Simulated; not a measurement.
CH5AlClN, singlet: a relaxation.

in.yaml

```yaml
crystal:
  periodic: [false, false, false]
  atoms:
    - {symbol: Al, position_ang: [-1.636947, 0.788882, -1.092389]}
    - {symbol: N, position_ang: [-0.441831, -0.461031, -0.130414]}
    - {symbol: C, position_ang: [0.838207, -0.299736, 0.609899]}
    - {symbol: H, position_ang: [-0.592307, -0.704532, -1.239388]}
    - {symbol: Cl, position_ang: [-0.705960, 2.695976, -0.814134]}
    - {symbol: H, position_ang: [-0.953199, -1.271458, 0.244345]}
    - {symbol: H, position_ang: [1.340599, 0.601944, 0.262663]}
    - {symbol: H, position_ang: [0.662060, -0.182471, 1.691012]}
    - {symbol: H, position_ang: [1.489279, -1.167474, 0.468406]}
basis:
  gaussian: {orbitals: def2-TZVP}
hamiltonian: {xc: pbe0, dispersion: d4}
relax: {f_tol: 0.005, max_steps: 200}
```

Launched with

```bash
dft run in.yaml --threads 4 --pin off --events-out ev --progress --plain --max-ram 9574MiB
```

What the program printed:

```
Functional definition: PBE0
  name "PBE0"
  cite "Adamo & Barone, J. Chem. Phys. 110, 6158 (1999) doi:10.1063/1.478522"
  cite "Perdew, Burke & Ernzerhof, Phys. Rev. Lett. 77, 3865 (1996) doi:10.1103/PhysRevLett.77.3865"
  parent pbe
  parameter a = 0.25
  parameter kappa = 0.804
  parameter beta = 0.06672455060314922
  exchange = (1 - a)*pbe_x(kappa = kappa, mu = beta*pi^2/3) + a*exact_x
  correlation = pbe_c(beta = beta)
1102 factors; their error is unknown
mean field evaluation 1: about -21713.0575 eV, gradient 5.6e1 eV
mean field evaluation 2: about -21703.8117 eV, gradient 8.3e1 eV
mean field evaluation 4: about -21719.9714 eV, gradient 4.8e0 eV
mean field evaluation 8: about -21720.0194 eV, gradient 4.3e-2 eV
mean field evaluation 16: about -21720.0623 eV, gradient 1.2e-4 eV
mean field -21720.06231188 eV, -798.1975675745 hartree, gradient 2.2e-5 eV, S^2 0.000000; 0 other end points of the search recorded, 0 dependent functions left out
the calculation of the forces begins
reference -21720.06234095 eV, -798.1975686428 hartree; 24, 24 occupied and 142, 142 virtual orbitals, 1102 factors
relax step   1: F+E_penalty+E_count = -21720.21528376 eV  Δ(F+E_penalty+E_count) = +0.000e0 eV  max|allowed force component| = 1.894e0 eV/Å  Δτ_max = 0.0000 Å  (28 SCF iters, accepted)
relax step   2: F+E_penalty+E_count = -21720.72045456 eV  Δ(F+E_penalty+E_count) = -5.052e-1 eV  max|allowed force component| = 2.266e0 eV/Å  Δτ_max = 0.1880 Å  (31 SCF iters, accepted)
relax step   3: F+E_penalty+E_count = -21720.83323584 eV  Δ(F+E_penalty+E_count) = -1.128e-1 eV  max|allowed force component| = 4.924e0 eV/Å  Δτ_max = 0.1943 Å  (35 SCF iters, accepted)
relax step   4: F+E_penalty+E_count = -21721.19154805 eV  Δ(F+E_penalty+E_count) = -3.583e-1 eV  max|allowed force component| = 3.380e-1 eV/Å  Δτ_max = 0.1659 Å  (30 SCF iters, accepted)
relax step   5: F+E_penalty+E_count = -21721.23299309 eV  Δ(F+E_penalty+E_count) = -4.145e-2 eV  max|allowed force component| = 2.631e-1 eV/Å  Δτ_max = 0.1615 Å  (31 SCF iters, accepted)
relax step   6: F+E_penalty+E_count = -21721.24567799 eV  Δ(F+E_penalty+E_count) = -1.268e-2 eV  max|allowed force component| = 1.389e-1 eV/Å  Δτ_max = 0.1126 Å  (30 SCF iters, accepted)
relax step   7: F+E_penalty+E_count = -21721.25199268 eV  Δ(F+E_penalty+E_count) = -6.315e-3 eV  max|allowed force component| = 1.506e-1 eV/Å  Δτ_max = 0.0965 Å  (29 SCF iters, accepted)
relax step   8: F+E_penalty+E_count = -21721.24340853 eV  Δ(F+E_penalty+E_count) = +8.584e-3 eV  max|allowed force component| = 3.730e-1 eV/Å  Δτ_max = 0.1728 Å  (30 SCF iters, rejected (line search))
relax step   9: F+E_penalty+E_count = -21721.25911824 eV  Δ(F+E_penalty+E_count) = -7.126e-3 eV  max|allowed force component| = 6.496e-2 eV/Å  Δτ_max = 0.0864 Å  (30 SCF iters, accepted)
relax step  10: F+E_penalty+E_count = -21721.26614864 eV  Δ(F+E_penalty+E_count) = -7.030e-3 eV  max|allowed force component| = 1.136e-1 eV/Å  Δτ_max = 0.0974 Å  (30 SCF iters, accepted)
relax step  11: F+E_penalty+E_count = -21721.26970553 eV  Δ(F+E_penalty+E_count) = -3.557e-3 eV  max|allowed force component| = 3.252e-1 eV/Å  Δτ_max = 0.1463 Å  (30 SCF iters, accepted)
relax step  12: F+E_penalty+E_count = -21721.26999030 eV  Δ(F+E_penalty+E_count) = -2.848e-4 eV  max|allowed force component| = 3.899e-1 eV/Å  Δτ_max = 0.1802 Å  (30 SCF iters, accepted)
relax step  13: F+E_penalty+E_count = -21721.28980058 eV  Δ(F+E_penalty+E_count) = -1.981e-2 eV  max|allowed force component| = 1.561e-1 eV/Å  Δτ_max = 0.1452 Å  (30 SCF iters, accepted)
relax step  14: F+E_penalty+E_count = -21721.27158810 eV  Δ(F+E_penalty+E_count) = +1.821e-2 eV  max|allowed force component| = 8.553e-1 eV/Å  Δτ_max = 0.1630 Å  (30 SCF iters, rejected (line search))
relax step  15: F+E_penalty+E_count = -21721.30020787 eV  Δ(F+E_penalty+E_count) = -1.041e-2 eV  max|allowed force component| = 5.696e-2 eV/Å  Δτ_max = 0.0791 Å  (29 SCF iters, accepted)
relax step  16: F+E_penalty+E_count = -21721.30474386 eV  Δ(F+E_penalty+E_count) = -4.536e-3 eV  max|allowed force component| = 7.739e-2 eV/Å  Δτ_max = 0.1000 Å  (30 SCF iters, accepted)
relax step  17: F+E_penalty+E_count = -21721.30685494 eV  Δ(F+E_penalty+E_count) = -2.111e-3 eV  max|allowed force component| = 3.964e-2 eV/Å  Δτ_max = 0.0765 Å  (30 SCF iters, accepted)
relax step  18: F+E_penalty+E_count = -21721.30775628 eV  Δ(F+E_penalty+E_count) = -9.013e-4 eV  max|allowed force component| = 1.667e-2 eV/Å  Δτ_max = 0.0656 Å  (30 SCF iters, accepted)
relax step  19: F+E_penalty+E_count = -21721.30784954 eV  Δ(F+E_penalty+E_count) = -9.326e-5 eV  max|allowed force component| = 1.633e-2 eV/Å  Δτ_max = 0.0145 Å  (30 SCF iters, accepted)
relax step  20: F+E_penalty+E_count = -21721.30781392 eV  Δ(F+E_penalty+E_count) = +3.563e-5 eV  max|allowed force component| = 2.161e-2 eV/Å  Δτ_max = 0.0289 Å  (30 SCF iters, rejected (line search))
relax step  21: F+E_penalty+E_count = -21721.30794413 eV  Δ(F+E_penalty+E_count) = -9.458e-5 eV  max|allowed force component| = 4.240e-3 eV/Å  Δτ_max = 0.0127 Å  (30 SCF iters, accepted)
Total energy: -21721.30797295 eV, -798.2433447744 hartree
Atom 0 at    -1.868116     1.158079    -0.138371 Å, force    -0.002123    -0.003165     0.002521 eV/Å
Atom 1 at    -0.404934    -0.508638    -0.283329 Å, force     0.001857     0.003420    -0.002402 eV/Å
Atom 2 at     0.716139    -0.301668     0.642336 Å, force    -0.001423    -0.002563     0.001735 eV/Å
Atom 3 at    -0.071520    -0.496915    -1.242839 Å, force     0.001062    -0.001236    -0.002896 eV/Å
Atom 4 at    -0.511489     2.250871    -1.513209 Å, force     0.002611     0.002645    -0.002517 eV/Å
Atom 5 at    -0.847406    -1.406047    -0.115094 Å, force    -0.002570    -0.000958     0.004240 eV/Å
Atom 6 at     1.208258     0.636072     0.384732 Å, force     0.000305     0.000091     0.000814 eV/Å
Atom 7 at     0.331189    -0.219927     1.660612 Å, force     0.001542    -0.002096    -0.001404 eV/Å
Atom 8 at     1.447780    -1.111727     0.605161 Å, force    -0.001261     0.003862    -0.000091 eV/Å
Dipole moment:     0.461667    -0.995352     0.224039 e Å

[the SCF lines of later steps are left out]
```

Hardware: 4 CPU threads of an Intel Xeon, shared host. Wall time about 2 min.
